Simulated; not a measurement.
Results of a calculation; reference values are marked as such.
Question: Fm LVII, 44 electrons, occupied as [Kr] 4d8 (the NIST ground configuration). Level of theory: scalar-relativistic Kohn-Sham, PBE, spin-polarised, spherical densities, finite nucleus; open shells are filled with parallel spins first (spin-orbit coupling, left out, can overturn this in heavy ions); Fermi nuclear charge, rms radius 5.89 fm (estimated from 0.836 A^(1/3) + 0.57 fm) (a radial shooting solver on a logarithmic mesh with Libxc functionals). Some entries of the table are withheld. Estimate them.

orbital  occ.  eigenvalue (Ry)  r(max) (bohr)
1s up       1        -10697.89       0.006920
1s down     1        -10697.89       0.006920
2s up       1        -2244.635        0.04225
2s down     1        -2244.402        0.04225
2p up       3        -1847.580        0.03707
2p down     3        -1847.373        0.03707
3s up       1        -739.8458         0.1199
3s down     1        -739.7285         0.1199
3p up       3        -630.8878         0.1246
3p down     3        -630.7590         0.1246
3d up       5        -550.0236         0.1022
3d down     5        -549.8240         0.1022
4s up       1        -333.4811         0.2572
4s down     1        -332.9575         0.2572
4p up       3              (1)         0.2748
4p down     3              (2)         0.2747
4d up       5              (3)         0.2711
4d down     3              (4)         0.2711
5s up       0        -187.6645            (5)
5s down     0        -187.4268            (6)
5p up       0        -170.3997         0.4993
5p down     0        -170.1858         0.4996

Answer: 
(1) 4p up eigenvalue (Ry): -294.4728
(2) 4p down eigenvalue (Ry): -293.9618
(3) 4d up eigenvalue (Ry): -262.4795
(4) 4d down eigenvalue (Ry): -261.9640
(5) 5s up r(max) (bohr): 0.4666
(6) 5s down r(max) (bohr): 0.4670

Cost: the calculation behind this took 0.2 s on one thread (processor not recorded).
